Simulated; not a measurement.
Reactions of CH$_{2}$ClFTe, SMILES `FC(Cl)[TeH]`.

Program: an electronic-structure code. Geometries: PBE0-D4/def2-TZVP. ΔE: electronic, gas phase. CCSD(T)/CBS is the MP2 limit (def2-TZVPP, def2-QZVPP) plus CCSD(T) − MP2 in def2-TZVPP, frozen cores. This one scheme is used for every species. Elements past krypton have def2 core potentials. For In, Te outer-core shells are correlated without core-valence functions, which leaves a few kJ/mol of doubt a bond. One conformer a species, not always the lowest.

| reaction | CCSD/CBS(def2) (kJ/mol) |
| --- | --- |
| `FC(Cl)[TeH]` + BH₃ → `B[TeH]` + `FCCl` | -138 |
| `FC(Cl)[TeH]` + `OCF` → `OC(F)[TeH]` + `FCCl` | -7 |
| `FC(Cl)[TeH]` + `BSC` → `CSB[TeH]` + `FCCl` | -112 |
| `FC(Cl)[TeH]` + H₂ → `FCCl` + H₂Te | -78 |
| `FC(Cl)[TeH]` + `C[SiH](O)F` → `C[Si](O)(F)[TeH]` + `FCCl` | -117 |
| `FC(Cl)[TeH]` + H₂ → `ClC[TeH]` + H–F | -119 |
| `FC(Cl)[TeH]` + H₂ → `FC[TeH]` + HCl | -95 |
| `FC(Cl)[TeH]` + NH₃ → `NC(F)[TeH]` + HCl | -20 |
| `FC(Cl)[TeH]` + `[CH3][In]([NH2])[OH]` → `[CH3][In]([NH2])[TeH]` + `OC(F)Cl` | -117 |
| `FC(Cl)[TeH]` + `C[SiH2]C(=O)O` → `O=C(O)[TeH]` + `C[SiH2]C(F)Cl` | -23 |

Task: Give the CCSD(T)/CBS values in the same order. (Best estimate.)

Result: the program gave: -138, -8, -112, -70, -115, -114, -89, -19, -114, -24 kJ/mol.

Largest T1 diagnostic: 0.015, for `B[TeH]`.

Wall times of runs on species here: PBE0-D4/def2-TZVP vibrational analysis (22 runs), 0.15 s to 2.3 min each. They ran on 2 to 4 threads of various AMD EPYC, Arm Neoverse and Intel Xeon processors (where recorded), plus one NVIDIA H100 GPU for one of the runs. Some shared hosts and GPUs; development build.
